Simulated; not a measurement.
Task: These are the eigenvalues of the occupied orbitals of an atom or ion with whole-number occupations (Ry). All-electron calculation, Dirac Kohn-Sham, BLYP, spin-unpolarised, spherical densities, finite nucleus; Fermi nuclear charge, rms radius of each element as measured or else 0.836 A^(1/3) + 0.57 fm. Program: a radial shooting solver on a logarithmic mesh with Libxc functionals.

| orbital | eigenvalue |
|---|---|
| 1s1/2 | -8838.559 |
| 2s1/2 | -2183.135 |
| 2p1/2 | -2153.199 |

Which element is it, and in what charge state? The configuration may be excited. Open shells, if any, fill j = l - 1/2 first.

Result: Z = 90, thorium, charge +84: Th84+ in [He] 2s2 2p2. The list shows which subshells hold electrons but not how many an open one holds; the 1s level, -4419.3 hartree, gives Z - s = 94.0 by -(Z - s)^2/2, which with screening and relativity narrows Z to a few neighbours, and the depths of the outer levels then fix element, charge and occupations together.

Timing: the calculation behind this needed 0.03 s on one thread (processor not recorded).
